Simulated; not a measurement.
Isolated molecules relaxed with PBE0-D4/def2-TZVP; ΔE leaves out vibrations. CBS: MP2 limit from def2 TZ/QZ plus the TZ coupled-cluster correction, frozen cores. DFT in def2-TZVPP. HSE06 is defined as in plane-wave codes. One conformer a species, not always the lowest.

`C[S][Al]([F])[Cl]` + `C[Si](C)(C)C` → `C[Si](C)(C)[Al]([F])[Cl]` + `CSC`  (formal exchange of groups at the Al–S bond)

`C[S][Al]([F])[Cl]`:

Cartesian coordinates in Å:
```
C 1.143 0.036 -0.866
S -0.552 -0.641 -0.974
Al -1.347 -0.079 0.938
F -0.399 0.747 1.997
Cl -3.291 -0.556 1.483
H 1.324 0.531 0.085
H 1.846 -0.787 -0.986
H 1.276 0.750 -1.677
```

`C[Si](C)(C)C`:

Cartesian coordinates in Å:
```
C 0.880 0.021 1.657
Si 0.000 0.000 0.000
C 1.123 0.729 -1.314
C -1.571 1.018 0.114
C -0.432 -1.767 -0.457
H 1.802 -0.565 1.621
H 0.249 -0.400 2.444
H 1.144 1.040 1.951
H 0.635 0.732 -2.293
H 2.049 0.153 -1.405
H 1.395 1.760 -1.073
H -2.108 1.024 -0.839
H -1.351 2.056 0.379
H -2.247 0.617 0.874
H -1.088 -2.220 0.292
H -0.947 -1.812 -1.420
H 0.466 -2.387 -0.531
```

`C[Si](C)(C)[Al]([F])[Cl]`:

Z-matrix (Å, degrees):
```
C
Si 1 1.877
H 1 1.094 2 110.2
H 1 1.092 2 111.4 3 119.9
H 1 1.092 2 111.4 3 -119.9
C 2 1.880 1 110.0 3 60.2
C 2 1.880 1 110.0 3 -60.1
Al 2 2.452 1 109.0 3 -180.0
H 6 1.093 2 111.7 1 57.9
H 6 1.092 2 111.5 1 178.9
H 6 1.095 2 109.8 1 -61.6
H 7 1.093 2 111.7 1 -57.9
H 7 1.092 2 111.5 1 -178.9
H 7 1.095 2 109.8 1 61.6
F 8 1.651 2 121.8 1 -179.8
Cl 8 2.102 2 123.2 1 0.2
```

`CSC`:

Z-matrix (Å, degrees):
```
C
S 1 1.795
H 1 1.090 2 107.2
H 1 1.092 2 111.2 3 118.7
H 1 1.092 2 111.2 3 -118.7
C 2 1.795 1 99.4 3 -180.0
H 6 1.092 2 111.2 1 61.3
H 6 1.090 2 107.2 1 -180.0
H 6 1.092 2 111.2 1 -61.3
```

```json
{"level": "HSE06-D4", "ΔE (kcal/mol)": "32.6"}
{"level": "RPA@PBE/def2-TZVPP", "ΔE (kcal/mol)": "33.6"}
```

What does CCSD(T)/CBS give? (An estimate is asked.)

The calculation gave: +35.5 kcal/mol. The listed levels differ from it by -2.9, -1.9 kcal/mol.

Largest T1 diagnostic among the species: 0.011.

Leaving LDA and LC-ωPBE aside and taking each functional with its dispersion term where it has one, the values, not all of them listed here, spread over 5.2 kcal/mol, from PBE-D4 to B97M-V. LDA lies +1.1 kcal/mol from PBE without D4. At CCSD(T), def2-SVP lies −0.9 kcal/mol from the extrapolated value and def2-TZVPP −0.3 kcal/mol.

CCSD(T)/CBS has its own doubt, a few kJ/mol and more with outer-core shells, so smaller differences from it don't rank the levels.

Wall times of runs on species here (8 to 17 atoms): CCSD(T)/def2-SVP single point (4 runs), 1.6 to 8 s each on 2 to 4 threads, plus one NVIDIA H100 GPU for 2 of the runs; B97M-V/def2-TZVPP single point (4 runs), 5.5 to 12 s each on 2 to 4 threads, plus one NVIDIA H100 GPU for 2 of the runs; HSE06-D4/def2-TZVPP single point, 17 s on 4 threads; PBE0-D4/def2-TZVP vibrational analysis (3 runs), 67 s to 2.6 min each on 2 to 4 threads, plus one NVIDIA H100 GPU for one of the runs. The processor was AMD EPYC 7R13 (where recorded). Some hosts and some GPUs were shared with other jobs. The program was a development build.
